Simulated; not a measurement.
`N=[CH][AlH][F]` + `[CH3][Mo]([NH2])(=[S])=[S]` → `N=[CH][AlH][NH2]` + `[CH3][Mo]([F])(=[S])=[S]`  (redistribution)

Program: an electronic-structure code. Geometries: PBE0-D4/def2-TZVP. ΔE: electronic, gas phase. CCSD(T)/CBS adds triple-zeta CCSD(T) − MP2 to the extrapolated MP2 energy (def2 sets, frozen cores). Elements past krypton have def2 core potentials. For Mo outer-core shells are correlated without core-valence functions, which leaves a few kJ/mol of doubt a bond. One conformer a species, not always the lowest.

```json
{"species": "`N=[CH][AlH][F]`", "CCSD(T)/CBS(def2) energy (Eh)": "-436.40408"}
{"species": "`[CH3][Mo]([NH2])(=[S])=[S]`", "CCSD(T)/CBS(def2) energy (Eh)": "-959.56113"}
{"species": "`N=[CH][AlH][NH2]`", "CCSD(T)/CBS(def2) energy (Eh)": "-392.48345"}
{"species": "`[CH3][Mo]([F])(=[S])=[S]`", "CCSD(T)/CBS(def2) energy (Eh)": "-1003.45925"}
```

(1) Work out ΔE.

(2) What do rigid-rotor, harmonic-oscillator terms from PBE0-D4/def2-TZVP frequencies (298.15 K, 1 bar) make of the CCSD(T)/CBS value? (An estimate is asked.)

Largest T1 diagnostic among the species: 0.025, so the coupled-cluster value is less sure than usual.

Answers

(1) ΔE = (-392.48345) + (-1003.45925) − (-436.40408) − (-959.56113) = 0.02251 Eh = +0.61 eV.

(2) The calculation gave: ΔZPE = -0.02 eV, ΔH = +0.60 eV, ΔS = 11 J/(mol·K), ΔG = +0.56 eV. Modes under 50 cm⁻¹ make the entropy rough.

From r2SCAN to r2SCAN0 (25 % exact exchange), in def2-TZVPP and without D4, ΔE moves by +0.06 eV. In def2-TZVPP, CCSD(T) changes the Hartree–Fock value by +0.07 eV (the triples alone add +0.01 eV) and MP2 changes it by +0.15 eV. The D4 term adds +0.05 eV with B3LYP and +0.03 eV with PBE0; it sums over pairs of atoms, weighted by their polarisabilities, and B3LYP, whose exchange is more repulsive, gets the larger term.

B3LYP here is the variant with VWN-RPA as its local correlation; programs differ in this.

Wall-clock times of runs on species here (7 to 10 atoms): PBE0-D4/def2-TZVPP single point (4 runs), 2.1 to 4.8 s each; PBE0-D4/def2-TZVP relaxation (4 runs), 17 to 37 s each; PBE0-D4/def2-TZVP vibrational analysis (4 runs), 90 s to 3.4 min each; CCSD(T)/def2-TZVPP single point (4 runs), 49 s to 6.8 min each. They ran on 2 to 4 threads of various Arm Neoverse and Intel Xeon processors (where recorded). Some hosts were shared, and the program was a development build.
